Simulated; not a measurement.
Reactions of H3NSSi (`N[Si]S`).

Gas-phase electronic energies from the program, PBE0-D4/def2-TZVP geometries. CBS: MP2 limit from def2 TZ/QZ plus the TZ coupled-cluster correction, frozen cores. Small cases extrapolate CCSD(T) itself. DFT in def2-TZVPP. No spin–orbit coupling; open shells (•) take unrestricted orbitals. Spin–orbit coupling would lower the free atoms: a little for S, Si. One conformer a species, not always the lowest.

```
                                                                             reaction  CCSD(T)/CBS(def2) (eV)
                                                      `N[Si]S` + H–F → `F[Si]S` + NH₃                   -0.53
                                                      `N[Si]S` + NH₃ → `N[Si]N` + H₂S                    0.11
                                                       `N[Si]S` + H₂ → `N[SiH]` + H₂S                       ?
                                                      `N[Si]S` → 3 H• + N• + S• + Si•                       ?
                                                     `N[Si]S` + HCl → `S[Si]Cl` + NH₃                   -0.28
                                            `N[Si]S` + silanol → `[SiH3]O[Si]S` + NH₃                   -0.35
                            `N[Si]S` + `[SiH3]N[SiH3]` → `N[Si]N([SiH3])[SiH3]` + H₂S                       ?
`N[Si]S` + `[NH2][AlH][N]([SiH3])[SiH3]` → `[SiH3]N([SiH3])[Si]S` + `[NH2][AlH][NH2]`                    0.31
                                                   `N[Si]S` + CH₃SH → `CS[Si]S` + NH₃                   -0.02
                                                      `N[Si]S` + H–F → `N[Si]F` + H₂S                   -0.72
```

(1) Fill in the missing values. (Estimate.)

Largest T1 diagnostic: 0.015, for `N[SiH]`.

Extrapolated directly: `N[Si]S` + H–F → `F[Si]S` + NH₃; `N[Si]S` + NH₃ → `N[Si]N` + H₂S; `N[Si]S` + H₂ → `N[SiH]` + H₂S; `N[Si]S` → 3 H• + N• + S• + Si•; `N[Si]S` + HCl → `S[Si]Cl` + NH₃; `N[Si]S` + CH₃SH → `CS[Si]S` + NH₃; `N[Si]S` + H–F → `N[Si]F` + H₂S.

Results:

(1) The program gave: `N[Si]S` + H₂ → `N[SiH]` + H₂S: +0.92 eV; `N[Si]S` → 3 H• + N• + S• + Si•: +20.09 eV; `N[Si]S` + `[SiH3]N[SiH3]` → `N[Si]N([SiH3])[SiH3]` + H₂S: +0.04 eV.

Wall times of runs on species here (2 to 14 atoms): PBE0-D4/def2-TZVPP single point (20 runs), 0.05 to 8.5 s each on 2 to 4 threads; CCSD(T)/def2-TZVPP single point (20 runs), 0.1 s to 19 min each on 2 to 4 threads, plus one NVIDIA H100 GPU for 3 of the runs; PBE0-D4/def2-TZVP relaxation (20 runs), 0.15 s to 1.9 min each on 2 to 4 threads; PBE0-D4/def2-TZVP vibrational analysis (18 runs), 0.15 s to 7.4 min each on 2 to 4 threads. They ran on various AMD EPYC, Arm Neoverse and Intel Xeon processors (where recorded). Some hosts and some GPUs were shared, and the program was a development build.
